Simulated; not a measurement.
Results of a calculation; reference values are marked as such.
The berkelium ion Bk+, 96 electrons, occupied as [Rn] 5f9 7s1. Code: a radial shooting solver on a logarithmic mesh with Libxc functionals. Model: scalar-relativistic Kohn-Sham, PBE, spin-polarised, spherical densities, point nucleus; open shells are filled with parallel spins first (spin-orbit coupling, left out, can overturn this in heavy ions).

Unscreened Slater integrals over Kohn-Sham orbitals (cm^-1). They are taken over the spin-up orbitals.

\begin{tabular}{lr}
integral & value \\ \hline
F0(7s,7s) & 55275 \\
F0(7s,5f) & 69745 \\
G3(7s,5f) & 4260.6 \\
F0(7s,6p) & 67684 \\
G1(7s,6p) & 7085.3 \\
F0(7s,6s) & 69323 \\
G0(7s,6s) & 2630.2 \\
F0(5f,5f) & 164890 \\
F2(5f,5f) & 80445 \\
F4(5f,5f) & 52083 \\
F6(5f,5f) & 38087 \\
F0(5f,6p) & 132510 \\
F2(5f,6p) & 58455 \\
G2(5f,6p) & 39529 \\
G4(5f,6p) & 28816 \\
F0(5f,6s) & 154430 \\
G3(5f,6s) & 48829 \\
F0(6p,6p) & 118090 \\
F2(6p,6p) & 64278 \\
F0(6p,6s) & 130230 \\
G1(6p,6s) & 79315 \\
F0(6s,6s) & 148950 \\
\end{tabular}

Derived for the open shells (J is the average intra-shell exchange parameter used in DFT+U). 5f: F4/F2 = 0.647, F6/F2 = 0.473, J = (286 F2 + 195 F4 + 250 F6)/6435 = 6633 cm^-1.

Timing: the calculation behind this needed 0.52 s on one thread (processor not recorded).
